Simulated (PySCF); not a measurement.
**Spin states and ions at one geometry of [RaF3]−**

PySCF 2.14.0, RKS TPSS, Ra CRENBL with ECP78, F def2-SVP; non-relativistic Hamiltonian with scalar-relativistic core potentials where named; density fitting; no spin-orbit coupling; singlets restricted, open shells unrestricted. The geometry is relaxed for charge -1, singlet, vacuum:

```xyz
4

Ra    0.0000    0.0000   -0.2509
F     2.3521    0.0000    0.3126
F    -1.1760    2.0369    0.3126
F    -1.1760   -2.0369    0.3126
```

Energies count from the relaxed state; an electron taken off or put on is at rest in vacuum. Charges and spins are Mulliken's.

| state | energy (eV) | spin squared | charge on Ra1 (e) | spin on Ra1 (e) | dipole about the centre of mass (D) |
| --- | --- | --- | --- | --- | --- |
| charge -1, singlet, vacuum | 0.00 | 0.00 | 0.73 | 0.00 | 4.62 |
| charge -1, triplet, vacuum | 3.85 | 2.00 | 0.22 | 1.03 | 5.01 |

Question: What does the state charge 0, doublet, vacuum give?

Answer: energy (eV) 4.10, spin squared 0.75, charge on Ra1 (e) 1.18, spin on Ra1 (e) 0.01, dipole about the centre of mass (D) 3.40.

With an electron taken off (doublet) the charges change, summed by element, by Ra +0.45 e, F +0.55 e. The vertical ionisation energy is 4.10 eV, against −ε(HOMO) = 1.15 eV of the relaxed state. The level lies 2.9 eV too high, as is usual for semilocal functionals and global hybrids, which keep a self-interaction error.

Open shells may have lower solutions than those found. Hard to converge, so the more doubtful: charge -1, triplet, vacuum; charge 0, doublet, vacuum.

No frequency check is given that shows the relaxed geometry to be a minimum.

Cost: 4 timed runs behind this (inputs of 4 atoms) took 16 to 39 s of wall time each, on 2 threads of Intel Xeon Platinum 8375C (Ice Lake). The hosts were shared, so the times are rough.
